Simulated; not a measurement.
A set of 12 reactions (redistribution), with CCSD(T)/CBS values in kJ/mol:

| reaction | ΔE |
| --- | --- |
| `[O]=[Nb]([OH])([F])[Cl]` + `NB(O)O` → `[NH2][Nb](=[O])([OH])[F]` + `OB(O)Cl` | 73.4 |
| `F[Si](Cl)(Cl)S[SiH2]Cl` + `N=C(O)[SiH3]` → `O[SiH2]S[Si](F)(Cl)Cl` + `N=C([SiH3])Cl` | 11.5 |
| `OC[SiH](O)[SiH3]` + `FC[O][ZnH]` → `[SiH3]C[O][ZnH]` + `OC[SiH](O)F` | -173.6 |
| `B[TeH]` + `C=N[SiH2]NC` → `C=N[SiH2][TeH]` + `BNC` | -88.8 |
| `N[Si](O)(Cl)[SbH2]` + `NC[SiH3]` → `N[SiH](O)Cl` + `N[CH]([SiH3])[SbH2]` | 51.5 |
| `C=NBI` + `[F][Ti]([F])([F])[SeH]` → `C=NB[SeH]` + `[F][Ti]([F])([F])[I]` | -31.7 |
| `[NH2][Zr]([F])([F])[F]` + `[CH3][Zn][CH2]O` → `[CH3][Zr]([NH2])([F])[F]` + `O[CH2][Zn][F]` | 109.0 |
| `[AgH]` + `F[Si](Cl)(Cl)I` → `[Ag][I]` + `F[SiH](Cl)Cl` | -98.3 |
| `C=NBI` + `[SiH3]CC([SiH3])Cl` → `C=NBC[SiH3]` + `[SiH3]C(Cl)I` | 59.7 |
| `P[SeH]` + `C[O][Hf]([OH])([OH])[S]C` → `C[O][Hf]([OH])([OH])[SeH]` + `CSP` | -13.7 |
| `[OH][Ge]([OH])([F])[F]` + `C[O][Mg][F]` → `[OH][Ge]([F])([F])[F]` + `C[O][Mg][OH]` | 46.5 |
| `C[Si]1(Cl)CN1` + `[F][Sn]([SiH3])([Cl])[Cl]` → `C[Si]1(F)CN1` + `[SiH3][Sn]([Cl])([Cl])[Cl]` | -74.0 |

Isolated molecules relaxed with PBE0-D4/def2-TZVP; ΔE leaves out vibrations. CBS: MP2 limit from def2 TZ/QZ plus the TZ coupled-cluster correction, frozen cores. This one scheme is used for every species. DFT in def2-TZVPP. B3LYP here is the variant with VWN-RPA as its local correlation; programs differ in this. def2 core potentials past Kr. For Ag, Ge, Hf, I, Mg, Nb, Sb, Se, Sn, Te, Ti, Zr outer-core shells are correlated without core-valence functions, which leaves a few kJ/mol of doubt a bond. Scalar relativity is left out up to krypton. Each species was taken in one conformer, which may not be the lowest.

Give the mean, mean absolute and largest difference (level minus CCSD(T)/CBS, kJ/mol) for: PBE-D4, r2SCAN-D4, PBE0-D4, ωB97M-V, B2PLYP, PBE0, B3LYP, SCS-MP2/def2-TZVPP, CCSD/def2-TZVPP, CCSD(T)/def2-TZVPP, HF/def2-QZVPP, MP2/def2-QZVPP, SCS-MP2/def2-QZVPP, CCSD/CBS(def2). (Estimate.)

The program gave:
```json
{"level": "PBE-D4", "mean": "6.2", "mean absolute": "9.2", "largest": "30.6"}
{"level": "r2SCAN-D4", "mean": "3.5", "mean absolute": "5.5", "largest": "17.8"}
{"level": "PBE0-D4", "mean": "4.8", "mean absolute": "6.7", "largest": "21.1"}
{"level": "ωB97M-V", "mean": "1.7", "mean absolute": "3.0", "largest": "9.3"}
{"level": "B2PLYP", "mean": "0.9", "mean absolute": "2.3", "largest": "7.8"}
{"level": "PBE0", "mean": "4.2", "mean absolute": "6.1", "largest": "21.9"}
{"level": "B3LYP", "mean": "1.5", "mean absolute": "3.2", "largest": "10.5"}
{"level": "SCS-MP2/def2-TZVPP", "mean": "-0.3", "mean absolute": "3.1", "largest": "8.0"}
{"level": "CCSD/def2-TZVPP", "mean": "0.4", "mean absolute": "3.0", "largest": "5.5"}
{"level": "CCSD(T)/def2-TZVPP", "mean": "1.3", "mean absolute": "3.3", "largest": "6.7"}
{"level": "HF/def2-QZVPP", "mean": "-3.9", "mean absolute": "11.8", "largest": "-64.8"}
{"level": "MP2/def2-QZVPP", "mean": "-0.3", "mean absolute": "3.6", "largest": "-12.6"}
{"level": "SCS-MP2/def2-QZVPP", "mean": "-1.1", "mean absolute": "2.6", "largest": "-8.4"}
{"level": "CCSD/CBS(def2)", "mean": "-0.9", "mean absolute": "1.9", "largest": "-9.5"}
```

The largest T1 diagnostic in the set is 0.026, for `[AgH]` (customary mark 0.02).

CCSD(T)/CBS is a level of theory with its own doubt, and the functionals carry their triple-zeta basis error, so these figures describe this set and don't rank the functionals.

Wall times of runs on species here (2 to 15 atoms): PBE-D4/def2-TZVPP single point (47 runs), 0.66 to 18 s each on 2 to 4 threads, plus one NVIDIA H100 GPU for 4 of the runs; r2SCAN-D4/def2-TZVPP single point (47 runs), 1.4 to 17 s each on 2 to 4 threads, plus one NVIDIA H100 GPU for 4 of the runs; CCSD(T)/def2-QZVPP single point (5 runs), 6.5 s to 7.5 min each on 2 to 4 threads, plus one NVIDIA H100 GPU for 2 of the runs; wB97M-V/def2-TZVPP single point (47 runs), 2.2 to 42 s each on 2 to 4 threads, plus one NVIDIA H100 GPU for 4 of the runs; PBE0-D4/def2-TZVP relaxation (47 runs), 3.6 s to 1.8 min each on 2 to 4 threads, plus one NVIDIA H100 GPU for 6 of the runs; PBE0-D4/def2-TZVP vibrational analysis (36 runs), 7.5 s to 4.1 min each on 2 to 4 threads, plus one NVIDIA H100 GPU for 3 of the runs. They ran on various AMD EPYC, Arm Neoverse and Intel Xeon processors (where recorded). Some hosts and some GPUs were shared, and the program was a development build.
